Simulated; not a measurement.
Two isomers of C3H5B: A = `B1C=CC1`, B = `BC#CC`.

Isolated molecules relaxed with PBE0-D4/def2-TZVP; ΔE leaves out vibrations. CBS: MP2 limit from def2 TZ/QZ plus the TZ coupled-cluster correction, frozen cores. Functionals use def2-TZVPP. B3LYP here is the variant with VWN-RPA as its local correlation; programs differ in this.

A:

Z-matrix (Å, degrees):
```
B
C 1 1.820
C 1 1.594 2 51.5
C 1 1.500 2 47.2 3 147.6
H 1 1.194 2 143.4 3 -108.6
H 2 1.091 1 148.1 3 105.8
H 3 1.090 1 121.4 2 -112.5
H 3 1.087 1 115.5 2 107.3
H 4 1.080 1 143.2 2 144.9
```

B:

```xyz
9

B    -0.2814    0.0683    2.2894
C    -0.1052    0.0181    0.8073
C     0.0401   -0.0219   -0.3970
C     0.2202   -0.0616   -1.8294
H    -0.8604    0.9836    2.7950
H     0.1574   -0.8061    2.9764
H     1.0523    0.5899   -2.1124
H    -0.6710    0.3004   -2.3483
H     0.4480   -1.0707   -2.1809
```

Which is lower in electronic energy at CCSD(T)/CBS, and by how much? (An estimate is asked.)

The calculation gave: A, by 6.2 kcal/mol.

Give E(B) − E(A) in kcal/mol with B3LYP, LDA (SPW92), CCSD/def2-TZVPP, B3LYP-D4, B2PLYP, BLYP-D4, PBE-D4. (Best estimate.)

Computed: B3LYP 1.3, LDA (SPW92) 14.8, CCSD/def2-TZVPP 4.9, B3LYP-D4 2.1, B2PLYP 2.4, BLYP-D4 -0.2, PBE-D4 8.8. The order is the other way round with BLYP-D4.

Does the order hold for the free energy at 298.15 K (harmonic terms from PBE0-D4)? (Estimate.)

Computed: Yes: G(B) − G(A) = +1.3 kcal/mol. Modes under 60 cm⁻¹, often nearly free rotors, make the harmonic entropy too high.

Largest T1 diagnostic: 0.013.

The D4 term adds +0.8 kcal/mol with B3LYP and +0.3 kcal/mol with PBE0; it sums over pairs of atoms, weighted by their polarisabilities, and B3LYP, whose exchange is more repulsive, gets the larger term. Leaving LDA and LC-ωPBE aside and taking each functional with its dispersion term where it has one, the values spread over 10.8 kcal/mol, from BLYP-D4 to PBE0-D4. LDA lies +6.5 kcal/mol from PBE without D4.

Wall times of runs on species here (9 atoms): BLYP-D4/def2-TZVPP single point (2 runs), 0.85 to 2.2 s each; PBE-D4/def2-TZVPP single point (2 runs), 1 to 2.6 s each; LC-wPBE/def2-TZVPP single point (2 runs), 0.95 to 3 s each; B3LYP-D4/def2-TZVPP single point (2 runs), 1.2 to 3.4 s each; CCSD(T)/def2-TZVPP single point (2 runs), 16 to 50 s each; PBE0-D4/def2-TZVP vibrational analysis (2 runs), 38 s to 1.8 min each. They ran on 2 threads of AMD EPYC 9R45 or Arm Neoverse V1. The hosts were shared, and the program was a development build.
